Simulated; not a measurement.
One change: `F[SiH2][SiH](Cl)Cl` becomes `Cl[SiH](Cl)I`.

PBE0-D4/def2-TZVP geometries, multiplicity 1. Each molecule was computed in one conformer, which needn't be the lowest.

Elements past krypton have def2 core potentials.

| property | `F[SiH2][SiH](Cl)Cl` |
| --- | --- |
| HOMO energy (PBE0/def2-TZVPP) / eV | -8.34 |
| zero-point energy (PBE0-D4/def2-TZVP) / kJ/mol | 85.7 |
| HOMO energy (PBE/def2-TZVPP) / eV | -7.10 |
| HOMO–LUMO gap (ωB97M-V/def2-TZVPP) / eV | 11.00 |
| LUMO energy (PBE/def2-TZVPP) / eV | -2.05 |
| HOMO energy (ωB97M-V/def2-TZVPP) / eV | -10.38 |

(1) What does the change do to each property? (Estimate.)

Results:

(1) Computed: 
| property | `Cl[SiH](Cl)I` | shift |
| --- | --- | --- |
| HOMO energy (PBE0/def2-TZVPP) / eV | -8.14 | 0.20 |
| zero-point energy (PBE0-D4/def2-TZVP) / kJ/mol | 34.8 | -50.9 |
| HOMO energy (PBE/def2-TZVPP) / eV | -6.97 | 0.13 |
| HOMO–LUMO gap (ωB97M-V/def2-TZVPP) / eV | 11.05 | 0.05 |
| LUMO energy (PBE/def2-TZVPP) / eV | -1.97 | 0.08 |
| HOMO energy (ωB97M-V/def2-TZVPP) / eV | -10.26 | 0.12 |

With PBE0 the HOMO rises by 0.20 eV and the LUMO rises by 0.09 eV, so the gap narrows by about 0.11 eV. PBE moves the HOMO by 0.13 eV and ωB97M-V by 0.12 eV. The zero-point energy changes by -50.9 kJ/mol with -9 modes.

Spin–orbit coupling is left out; it splits and shifts lone-pair levels of the heavy atoms by tenths of an eV.

Wall-clock times of runs on species here (5 to 8 atoms): PBE0-D4/def2-TZVPP single point (2 runs), 2.6 to 4.3 s each; B97M-V/def2-TZVPP single point (2 runs), 6.5 to 9 s each; PBE0-D4/def2-TZVP relaxation (2 runs), 28 to 30 s each; PBE0-D4/def2-TZVP vibrational analysis (2 runs), 73 to 92 s each. They ran on 2 to 4 threads of Intel Xeon at 2.6 GHz (where recorded). Some hosts were shared, and the program was a development build.
